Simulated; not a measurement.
All-electron atom: Es3+ in [Rn] 5f10.

Method: Dirac Kohn-Sham, PBE, spin-unpolarised, spherical densities, finite nucleus; open shells fill j = l - 1/2 first; Fermi nuclear charge, rms radius 5.85 fm (estimated from 0.836 A^(1/3) + 0.57 fm); computed with a radial shooting solver on a logarithmic mesh with Libxc functionals.

Energy parts (hartree):
| part | energy |
|---|---|
| total | -33968.0497 |
| kinetic | 43411.4339 |
| electron-nucleus | -89266.2958 |
| Hartree | 12435.8874 |
| exchange-correlation | -549.0752 |

Orbitals (lengths in bohr, moments of r in powers of bohr; <r^-3> diverges for s and p1/2):
orbital,occ.,eigenvalue (hartree),<r^4>,<r^2>,<r^-3>,<1/r>
1s1/2,2,-5094.064,1.315e-07,0.0002116,-,140.5
2s1/2,2,-979.8150,0.00001713,0.003076,-,36.18
2p1/2,2,-948.6911,9.523e-06,0.002077,-,36.24
2p3/2,4,-744.7722,0.00002060,0.003233,46290,24.82
3s1/2,2,-253.7869,0.0006081,0.01996,-,13.04
3p1/2,2,-239.2387,0.0005068,0.01776,-,12.97
3p3/2,4,-191.3574,0.0008867,0.02379,11860,9.940
3d3/2,4,-168.3772,0.0005502,0.01768,2127,9.845
3d5/2,6,-159.1050,0.0006422,0.01926,1562,9.284
4s1/2,2,-68.10189,0.01189,0.09117,-,5.598
4p1/2,2,-61.32898,0.01185,0.08997,-,5.493
4p3/2,4,-48.39089,0.01947,0.1158,3260,4.456
4d3/2,4,-37.66530,0.01956,0.1130,557.5,4.282
4d5/2,6,-35.35508,0.02230,0.1209,397.4,4.085
4f5/2,6,-21.22374,0.02105,0.1100,102.5,3.843
4f7/2,8,-20.58624,0.02241,0.1137,94.95,3.769
5s1/2,2,-16.39522,0.1960,0.3746,-,2.536
5p1/2,2,-13.60990,0.2268,0.3996,-,2.426
5p3/2,4,-10.29003,0.3772,0.5148,831.7,2.029
5d3/2,4,-6.20244,0.5854,0.6247,121.6,1.811
5d5/2,6,-5.70900,0.6795,0.6722,85.05,1.732
6s1/2,2,-3.17038,4.597,1.792,-,1.064
6p1/2,2,-2.33073,7.142,2.201,-,0.9500
6p3/2,4,-1.78994,13.60,3.031,127.5,0.7842
5f5/2,6,-1.26582,4.006,1.411,11.83,1.229
5f7/2,4,-1.19598,4.587,1.500,10.62,1.194

The highest occupied level is 5f7/2 at -32.544 eV. The electron density at the nucleus is 1.12e+07 e/bohr^3. For comparison, the ionisation energy in NIST's Atomic Spectra Database is 38.8 eV (semi-empirical). In exact Kohn-Sham theory the highest level is minus the ionisation energy, but local and semilocal functionals leave it too shallow, through self-interaction and a potential that decays too fast; potentials with the right tail come closer. Summed over all electrons, <r^2> = 48.67 bohr^2, which gives a Langevin (diamagnetic) susceptibility term of -38.5 x 10^-6 cm^3/mol.

Beside tabulated values, note that spin-unpolarised runs miss the spin-polarisation part of the exchange energy of open shells.

Run time: the run behind this took 0.16 s of wall time on one thread (processor not recorded).
